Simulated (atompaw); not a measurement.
**Cutoff test, Am (Z = 95), PAW (atompaw)**

atompaw 4.2.0.5 input, output lines left out:

```
Am 95
GGA-PBE scalarrelativistic loggrid 2001 logderivrange -6 5 276
7 7 6 5 0 0
7 1 0
6 2 1
5 3 6
0 0 0
c
c
c
c
c
v
v
c
c
c
c
v
v
c
c
c
v
c
v
3
3.00 2.80 2.20 2.05
n
n
y
0.15
n
y
1.4
n
bloechl besselshape
4 0 ultrasoft
```

The pseudo-atom Hamiltonian at the reference potential is diagonalised in spherical Bessel functions j_l(qr) that vanish at 20 bohr, with q² up to the cutoff. All-electron valence levels (Ry): 6s -3.9712, 7s -0.3271, 6p -1.8621, 7p -0.0822, 6d -0.1543, 5f -0.4405.

**Question.** How do the lowest levels (Ry) of each channel move with the cutoff, and are there ghosts?

**Answer.**

| cutoff (Ry) | s #1 | s #2 | p #1 | p #2 | p #3 | d #1 | f #1 | f #2 | Σ f·Δε (mRy) |
| --- | --- | --- | --- | --- | --- | --- | --- | --- | --- |
| 8 | -3.6963 | -0.3188 | -1.5490 | -0.0691 | 0.0545 | -0.1387 | 0.0043 | 0.0974 | 5130.1 |
| 10 | -3.8451 | -0.3227 | -1.6979 | -0.0755 | 0.0521 | -0.1473 | -0.1556 | 0.0962 | 2962.6 |
| 12 | -3.9169 | -0.3248 | -1.7838 | -0.0789 | 0.0509 | -0.1514 | -0.2626 | 0.0959 | 1652.8 |
| 18 | -3.9661 | -0.3269 | -1.8537 | -0.0818 | 0.0499 | -0.1541 | -0.3877 | 0.0957 | 378.1 |
| 21 | -3.9693 | -0.3270 | -1.8590 | -0.0820 | 0.0498 | -0.1543 | -0.4101 | 0.0957 | 205.0 |
| 25 | -3.9705 | -0.3270 | -1.8614 | -0.0821 | 0.0498 | -0.1543 | -0.4290 | 0.0956 | 74.5 |
| 30 | -3.9711 | -0.3271 | -1.8619 | -0.0822 | 0.0498 | -0.1543 | -0.4370 | 0.0956 | 22.6 |
| 35 | -3.9712 | -0.3271 | -1.8620 | -0.0822 | 0.0498 | -0.1543 | -0.4396 | 0.0956 | 5.9 |
| 45 | -3.9712 | -0.3271 | -1.8621 | -0.0822 | 0.0498 | -0.1543 | -0.4405 | 0.0956 | 0.5 |
| 50 | -3.9712 | -0.3271 | -1.8621 | -0.0822 | 0.0498 | -0.1543 | -0.4405 | 0.0956 | 0.2 |
| 55 | -3.9712 | -0.3271 | -1.8621 | -0.0822 | 0.0498 | -0.1543 | -0.4405 | 0.0956 | 0.1 |
| 400 | -3.9712 | -0.3271 | -1.8621 | -0.0822 | 0.0498 | -0.1543 | -0.4405 | 0.0956 | 0.0 |

Result: no extra level below or beside the all-electron valence levels (s, p, d, f tested); 10 mRy is reached at 35 Ry and 1 mRy at 45 Ry.

Timing: the atompaw run behind this took 23 s on one thread (processor not recorded).
